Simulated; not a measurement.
Polarisability of the hassium ion Hs+, [Rn] 5f14 6d5 7s2, at imaginary frequency. All-electron calculation, scalar-relativistic Kohn-Sham, LB94 model potential, spin-polarised, spherical densities, finite nucleus; open shells are filled with parallel spins first (spin-orbit coupling, left out, can overturn this in heavy ions); Fermi nuclear charge, rms radius 5.97 fm (estimated from 0.836 A^(1/3) + 0.57 fm). Program: a radial shooting solver on a logarithmic mesh with Libxc functionals. Response by self-consistent Sternheimer equations with the Hartree and adiabatic LDA kernel, the relativistic mass of each level held fixed and spin-orbit coupling left out.

w (hartree),alpha1(iw) (bohr^3)
0.00266,25.44
0.0143,25.42
0.0360,25.28
0.0697,24.85
0.118,23.82
0.186,21.87
0.280,18.85
0.413,15.05
0.605,11.12
0.892,7.633
1.35,4.845
2.12,2.801
3.59,1.417
6.94,0.5633
17.5,0.1296

Static values: alpha1 = 25.44 bohr^3 (3.770 angstrom^3; uncoupled 50.01). C6 = 267.7, triple-dipole C9 = 4683 atomic units. One-pole (London) frequency 4 C6 / (3 alpha1^2) = 0.551 hartree, against 0.736 for minus the highest occupied eigenvalue.

The run behind this took 4.5 s (wall time) on one thread (processor not recorded).
